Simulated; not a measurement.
Results of a calculation; reference values are marked as such.
Problem. These are the eigenvalues of the occupied orbitals of an atom or ion with whole-number occupations (eV). Level of theory: Dirac Kohn-Sham, BLYP, spin-unpolarised, spherical densities, finite nucleus; Fermi nuclear charge, rms radius of each element as measured or else 0.836 A^(1/3) + 0.57 fm (a radial shooting solver on a logarithmic mesh with Libxc functionals).

orbital  eigenvalue
1s1/2     -221671.6
2s1/2     -46378.78
2p1/2     -45498.24
2p3/2     -30720.34
3s1/2     -12668.63
3p1/2     -12176.23
3p3/2     -8569.279
3d3/2     -7736.689
3d5/2     -7166.861
4s1/2     -3800.286
4p1/2     -3544.689
4p3/2     -2498.488
4d3/2     -2088.284
4d5/2     -1930.419
4f5/2     -1394.574
4f7/2     -1347.326
5s1/2     -1122.929
5p1/2     -1003.106
5p3/2     -691.2927
5d3/2     -513.4945
5d5/2     -471.2699
6s1/2     -318.0195
6p1/2     -270.6178
5f5/2     -257.6932
5f7/2     -247.8406
6p3/2     -194.5935
6d3/2     -135.0770
6d5/2     -127.2205
7s1/2     -115.7590

Which element is it, and in what charge state? The configuration may be excited.

Solution. Z = 118, oganesson, charge +8: Og8+ in [Rn] 5f14 6d(3/2: 3, 5/2: 6) 7s1. The list shows which subshells hold electrons but not how many an open one holds; the 1s level, -8146.3 hartree, gives Z - s = 127.6 by -(Z - s)^2/2, which with screening and relativity narrows Z to a few neighbours, and the depths of the outer levels then fix element, charge and occupations together.

The calculation behind this needed 0.17 s (wall time) on one thread (processor not recorded).
